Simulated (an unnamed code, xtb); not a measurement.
## Isomers of C4H5F3Si in order of energy

4 gas-phase structures of C4H5F3Si, from a drawn sample of its isomers (lower ones may exist). Each was relaxed with GFN2-xTB:

A. `FC(F)(F)C1=CC[SiH2]1`, a singlet
B. `F[Si](F)(F)C1=CCC1`, a singlet
C. `CC#C[SiH2]C(F)(F)F`, a singlet
D. `C=C1C[C@@H]1[Si](F)(F)F`, a singlet

Q: Estimate their order in r2SCAN-D4/def2-SVP energy at these geometries, lowest first.

A: Calculated order at r2SCAN-D4/def2-SVP: B (0.000), D (0.253), A (4.601), C (5.214) eV.

Energies above the lowest of each column, in eV; the last columns are at B3LYP-D3(BJ)/def2-SVP geometries and were run for some of them only (a dash: not run or not comparable):

```
structure  GFN2-xTB  HF/STO-3G  r2SCAN-D4/def2-SVP  B3LYP-D3(BJ)/def2-SVP  CCSD(T)/def2-SVP + ΔMP2/def2-TZVPP
        B     0.000      0.000               0.000                  0.000                               0.000
        D     0.357      0.816               0.253                  0.285                               0.351
        A     4.731      1.569               4.601                      –                                   –
        C     5.049      1.850               5.214                      –                                   –
```

Every level run on B puts it lowest or level with the lowest. Frequencies (GFN2-xTB) were run for B, D alone. ΔMP2 is the change of the MP2 energy from the smaller to the larger basis.

Over these structures GFN2-xTB departs from r2SCAN-D4/def2-SVP by 0.100 eV on average once a common shift is removed. The r2SCAN-D4/def2-SVP energy: about 1.7 s on a shared host (unnamed code).

Hardware used for the timed runs behind this: 4 threads of Arm Neoverse V2. The machines were shared, and the unnamed code was a development build.
